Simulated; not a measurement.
Pulling on the O8–H9 bond in CH7BO (SMILES BC.O) (multiplicity 1 held, fragments rigid). Energies count from the point at 0.967 Å.
Geometry at that point (charge 0, multiplicity 1):
```xyz
10

B      0.67230    -0.24458    -0.23168
H      1.31794    -0.97935     0.46837
H      1.32603     0.52453    -0.89495
C     -0.64249    -0.83071    -0.90082
H     -1.27088    -0.07314    -1.38420
H     -1.26912    -1.39564    -0.20495
H     -0.34905    -1.52576    -1.69518
O      0.04801     0.85381     1.02715
H     -0.45284     1.56014     0.59704
H      0.80724     1.26594     1.45997
```

Unrestricted levels (U-) break spin symmetry where that is lower. Active spaces are followed from a long bond inwards. Levels need not reach the same state.

Frozen-core correlation.

Run with an electronic-structure code.

### Question
Estimate the energy at R = 3.094 Å that FIC-NEVPT4(SD) on CASSCF(4,3)/cc-pVDZ returns for this input.

### Answer
115.6 kcal/mol

### Question
What energy at R = 3.094 Å does FIC-MRCISD+Q on CASSCF(4,3)/cc-pVDZ give?

### Answer
114.4 kcal/mol

### Question
Give the energy at R = 3.094 Å at the level U-HF/cc-pVDZ.

### Answer
86.7 kcal/mol

Doubts at one or more of the structures used: a spin-contaminated determinant (U-HF/cc-pVDZ); active orbitals that take no part (FIC-NEVPT4(SD) on CASSCF(4,3)/cc-pVDZ, FIC-MRCISD+Q on CASSCF(4,3)/cc-pVDZ).
